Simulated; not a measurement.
Results of a calculation; reference values are marked as such.
Bk II, configuration [Rn] 5f9 7s1.

Level of theory: Dirac Kohn-Sham, PBE, spin-unpolarised, spherical densities, finite nucleus; open shells fill j = l - 1/2 first; Fermi nuclear charge, rms radius 5.82 fm (estimated from 0.836 A^(1/3) + 0.57 fm) (a radial shooting solver on a logarithmic mesh with Libxc functionals).

Energy parts (hartree):
total: -32198.9566
kinetic: 40598.8274
electron-nucleus: -84171.5813
Hartree: 11902.4098
exchange-correlation: -528.6125

Orbitals (lengths in bohr, moments of r in powers of bohr; <r^-3> diverges for s and p1/2):
[
 {"orbital": "1s1/2", "occ.": "2", "eigenvalue (hartree)": "-4840.059", "<r^2>": "0.0002249", "<r^-3>": "-"},
 {"orbital": "2s1/2", "occ.": "2", "eigenvalue (hartree)": "-922.7703", "<r^2>": "0.003282", "<r^-3>": "-"},
 {"orbital": "2p1/2", "occ.": "2", "eigenvalue (hartree)": "-892.6511", "<r^2>": "0.002229", "<r^-3>": "-"},
 {"orbital": "2p3/2", "occ.": "4", "eigenvalue (hartree)": "-709.0478", "<r^2>": "0.003388", "<r^-3>": "42910"},
 {"orbital": "3s1/2", "occ.": "2", "eigenvalue (hartree)": "-236.9816", "<r^2>": "0.02127", "<r^-3>": "-"},
 {"orbital": "3p1/2", "occ.": "2", "eigenvalue (hartree)": "-222.9641", "<r^2>": "0.01897", "<r^-3>": "-"},
 {"orbital": "3p3/2", "occ.": "4", "eigenvalue (hartree)": "-180.0747", "<r^2>": "0.02503", "<r^-3>": "10890"},
 {"orbital": "3d3/2", "occ.": "4", "eigenvalue (hartree)": "-157.8354", "<r^2>": "0.01865", "<r^-3>": "1950"},
 {"orbital": "3d5/2", "occ.": "6", "eigenvalue (hartree)": "-149.4069", "<r^2>": "0.02024", "<r^-3>": "1452"},
 {"orbital": "4s1/2", "occ.": "2", "eigenvalue (hartree)": "-62.34019", "<r^2>": "0.09752", "<r^-3>": "-"},
 {"orbital": "4p1/2", "occ.": "2", "eigenvalue (hartree)": "-55.86279", "<r^2>": "0.09651", "<r^-3>": "-"},
 {"orbital": "4p3/2", "occ.": "4", "eigenvalue (hartree)": "-44.38478", "<r^2>": "0.1228", "<r^-3>": "2961"},
 {"orbital": "4d3/2", "occ.": "4", "eigenvalue (hartree)": "-34.08526", "<r^2>": "0.1205", "<r^-3>": "503.0"},
 {"orbital": "4d5/2", "occ.": "6", "eigenvalue (hartree)": "-32.01469", "<r^2>": "0.1286", "<r^-3>": "363.8"},
 {"orbital": "4f5/2", "occ.": "6", "eigenvalue (hartree)": "-18.44931", "<r^2>": "0.1186", "<r^-3>": "92.81"},
 {"orbital": "4f7/2", "occ.": "8", "eigenvalue (hartree)": "-17.88600", "<r^2>": "0.1224", "<r^-3>": "86.22"},
 {"orbital": "5s1/2", "occ.": "2", "eigenvalue (hartree)": "-14.28475", "<r^2>": "0.4056", "<r^-3>": "-"},
 {"orbital": "5p1/2", "occ.": "2", "eigenvalue (hartree)": "-11.65995", "<r^2>": "0.4348", "<r^-3>": "-"},
 {"orbital": "5p3/2", "occ.": "4", "eigenvalue (hartree)": "-8.77623", "<r^2>": "0.5539", "<r^-3>": "739.8"},
 {"orbital": "5d3/2", "occ.": "4", "eigenvalue (hartree)": "-4.92085", "<r^2>": "0.6816", "<r^-3>": "106.4"},
 {"orbital": "5d5/2", "occ.": "6", "eigenvalue (hartree)": "-4.49190", "<r^2>": "0.7319", "<r^-3>": "75.54"},
 {"orbital": "6s1/2", "occ.": "2", "eigenvalue (hartree)": "-2.21731", "<r^2>": "1.992", "<r^-3>": "-"},
 {"orbital": "6p1/2", "occ.": "2", "eigenvalue (hartree)": "-1.45065", "<r^2>": "2.510", "<r^-3>": "-"},
 {"orbital": "6p3/2", "occ.": "4", "eigenvalue (hartree)": "-1.00726", "<r^2>": "3.513", "<r^-3>": "105.4"},
 {"orbital": "5f5/2", "occ.": "6", "eigenvalue (hartree)": "-0.38775", "<r^2>": "1.874", "<r^-3>": "9.317"},
 {"orbital": "7s1/2", "occ.": "1", "eigenvalue (hartree)": "-0.33896", "<r^2>": "14.86", "<r^-3>": "-"},
 {"orbital": "5f7/2", "occ.": "3", "eigenvalue (hartree)": "-0.33454", "<r^2>": "2.058", "<r^-3>": "8.292"}
]

The highest occupied level is 5f7/2 at -9.103 eV. The density falls to 0.001 e/bohr^3 at r = 4.46 bohr. The electron density at the nucleus is 9.453e+06 e/bohr^3.

The calculation behind this took 0.26 s of wall time on one thread of Arm Neoverse N1. The host was shared, so the time is rough.
